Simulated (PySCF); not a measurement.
Isomers of C5H6O2S2.

All values: PBE0/pcSseg-1 (PySCF) at GFN2-xTB geometries, gas phase, one conformer each.

(1) Rank by HOMO–LUMO gap, lowest first.
A. `[CH3:1][S:2](=[O:3])(=[O:4])[c:5]1[cH:6][cH:7][cH:8][s:9]1` with C1–S2–C5–C6 116°
B. `[CH3:1][S:2](=[O:3])(=[O:4])[c:5]1[cH:6][cH:7][s:8][cH:9]1` with C1–S2–C5–C6 -81°
C. `[CH3:1][S@@:2](=[O:3])[c:4]1[cH:5][s:6][cH:7][c:8]1[OH:9]` with C1–S2–C4–C5 86°, C7–C8–O9–H 172°

(2) Rank by LUMO energy, lowest first.
A. `[CH3:1][S:2](=[O:3])(=[O:4])[c:5]1[cH:6][cH:7][s:8][cH:9]1` with C1–S2–C5–C6 -81°
B. `[CH3:1][S@@:2](=[O:3])[c:4]1[cH:5][s:6][cH:7][c:8]1[OH:9]` with C1–S2–C4–C5 86°, C7–C8–O9–H 172°
C. `[CH3:1][S:2](=[O:3])(=[O:4])[c:5]1[cH:6][cH:7][cH:8][s:9]1` with C1–S2–C5–C6 116°
D. `[O:1]=[CH:2][O:3][CH:4]=[C:5]1[S:6][CH2:7][CH2:8][S:9]1` with O1–C2–O3–C4 0°, C2–O3–C4–C5 179°, C4–C5–S6–C7 164°, C5–S6–C7–C8 39°, S6–C7–C8–S9 -50°, C7–C8–S9–C5 35°

Answers

(1) C (5.55 eV), A (6.23 eV), B (6.46 eV).

(2) C (-1.48 eV), A (-1.28 eV), B (-0.96 eV), D (-0.54 eV).

All values together:

```json
{"SMILES": "CS(=O)(=O)c1ccsc1", "μ (D)": "4.83", "HOMO (eV)": "-7.73", "LUMO (eV)": "-1.28", "lowest IAO charge (e)": "-0.897 (O)", "highest IAO charge (e)": "+2.023 (S)", "lowest Hirshfeld charge (e)": "-0.320 (O)", "highest Hirshfeld charge (e)": "+0.518 (S)"}
{"SMILES": "C[S@@](=O)c1cscc1O", "μ (D)": "3.89", "HOMO (eV)": "-6.51", "LUMO (eV)": "-0.96", "lowest IAO charge (e)": "-0.882 (O)", "highest IAO charge (e)": "+1.121 (S)", "lowest Hirshfeld charge (e)": "-0.324 (O)", "highest Hirshfeld charge (e)": "+0.364 (S)"}
{"SMILES": "CS(=O)(=O)c1cccs1", "μ (D)": "4.94", "HOMO (eV)": "-7.70", "LUMO (eV)": "-1.48", "lowest IAO charge (e)": "-0.893 (O)", "highest IAO charge (e)": "+2.030 (S)", "lowest Hirshfeld charge (e)": "-0.323 (O)", "highest Hirshfeld charge (e)": "+0.507 (S)"}
{"SMILES": "O=COC=C1SCCS1", "μ (D)": "4.09", "HOMO (eV)": "-6.08", "LUMO (eV)": "-0.54", "lowest IAO charge (e)": "-0.438 (O)", "highest IAO charge (e)": "+0.400 (C)", "lowest Hirshfeld charge (e)": "-0.248 (O)", "highest Hirshfeld charge (e)": "+0.179 (C)"}
```

Conformers: `[CH3:1][S:2](=[O:3])(=[O:4])[c:5]1[cH:6][cH:7][s:8][cH:9]1` with C1–S2–C5–C6 -81°; `[CH3:1][S@@:2](=[O:3])[c:4]1[cH:5][s:6][cH:7][c:8]1[OH:9]` with C1–S2–C4–C5 86°, C7–C8–O9–H 172°; `[CH3:1][S:2](=[O:3])(=[O:4])[c:5]1[cH:6][cH:7][cH:8][s:9]1` with C1–S2–C5–C6 116°; `[O:1]=[CH:2][O:3][CH:4]=[C:5]1[S:6][CH2:7][CH2:8][S:9]1` with O1–C2–O3–C4 0°, C2–O3–C4–C5 179°, C4–C5–S6–C7 164°, C5–S6–C7–C8 39°, S6–C7–C8–S9 -50°, C7–C8–S9–C5 35°.

Timing: 4 timed runs behind this (PBE0/pcSseg-1 NMR shielding; inputs of 15 atoms) took 24 to 52 s of wall time each, on one thread of AMD EPYC 9R45 or Intel Xeon (where recorded). Some hosts were shared with other jobs, which can slow a run.
